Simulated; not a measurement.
The numbers below are computed, except where a source is named.
Effect of the nuclear size on the lawrencium ion Lr2+, [Rn] 5f14 7s1. Code: a radial shooting solver on a logarithmic mesh with Libxc functionals. Model: Dirac Kohn-Sham, BLYP, spin-unpolarised, spherical densities, finite nucleus; Fermi nuclear charge, rms radius 5.95 fm. The rms radius is varied about that value; shifts are against it.

rms radius (fm)  total energy shift (eV)  density at nucleus (e/bohr^3)  1s1/2 shift (meV)  2s1/2 shift (meV)  5p1/2 shift (meV)  6s1/2 shift (meV)  6p1/2 shift (meV)  7s1/2 shift (meV)  7p1/2 (empty) shift (meV)
4.9296                              -346                      1.811e+07            -129000             -24600              -51.1              -91.4              -5.33              -10.4                      0.474
5.7503                             -68.1                      1.614e+07             -25300              -4840              -10.1              -18.0              -1.05              -2.04                      0.093
5.9465                                 0                      1.575e+07              0.000              0.000              0.000              0.000              0.000              0.000                      0.000
6.4579                               180                       1.48e+07              67000              12800               26.8               47.5               2.81               5.38                     -0.243
6.9515                               358                      1.401e+07             133000              25400               53.3               94.1               5.59               10.7                     -0.480

Slopes of the eigenvalues against <r^2> in GHz/fm^2, as finite differences over the two radii next to the reference (eigenvalue slopes, not the field-shift constants of lines): 1s1/2 2590000, 2s1/2 493000, 5p1/2 1030, 6s1/2 1830, 6p1/2 108, 7s1/2 208, 7p1/2 (empty) -9.39.

Timing: 5 timed runs behind this needed 0.17 to 0.18 s of wall time each (median 0.18 s), on one thread (processor not recorded).
